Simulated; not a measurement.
Effect of the nuclear size on the californium ion Cf3+, [Rn] 5f9. Calculated with a radial shooting solver on a logarithmic mesh with Libxc functionals: Dirac Kohn-Sham, PBE, spin-unpolarised, spherical densities, finite nucleus; open shells are shared between the two j in proportion to 2j + 1; Fermi nuclear charge, rms radius 5.84 fm. The rms radius is varied about that value; shifts are against it.

\begin{tabular}{lrrrrrrrrr}
rms radius (fm) & total energy shift (eV) & density at nucleus (e/bohr^3) & 1s1/2 shift (meV) & 2s1/2 shift (meV) & 5p1/2 shift (meV) & 6s1/2 shift (meV) & 6p1/2 shift (meV) & 5f7/2 shift (meV) & 7s1/2 (empty) shift (meV) \\ \hline
5.0488 & -167 & 1.131e+07 & -63300 & -11400 & -16.5 & -41.0 & -2.54 & 3.35 & -7.00 \\
5.5396 & -64.8 & 1.064e+07 & -24600 & -4430 & -6.43 & -15.9 & -0.989 & 1.30 & -2.72 \\
5.8435 & 0 & 1.028e+07 & 0.000 & 0.000 & 0.000 & 0.000 & 0.000 & 0.000 & 0.000 \\
6.235 & 85.2 & 9.846e+06 & 32300 & 5820 & 8.48 & 20.9 & 1.31 & -1.71 & 3.57 \\
7.0823 & 276 & 9.05e+06 & 105000 & 18800 & 27.6 & 67.7 & 4.25 & -5.54 & 11.6 \\
\end{tabular}

Slopes of the eigenvalues against <r^2> in GHz/fm^2, as finite differences over the two radii next to the reference (eigenvalue slopes, not the field-shift constants of lines): 1s1/2 1680000, 2s1/2 302000, 5p1/2 440, 6s1/2 1090, 6p1/2 67.8, 5f7/2 -88.9, 7s1/2 (empty) 186.

Time and hardware: 5 timed runs behind this took 0.15 to 0.16 s of wall time each (median 0.15 s), on one thread (processor not recorded).
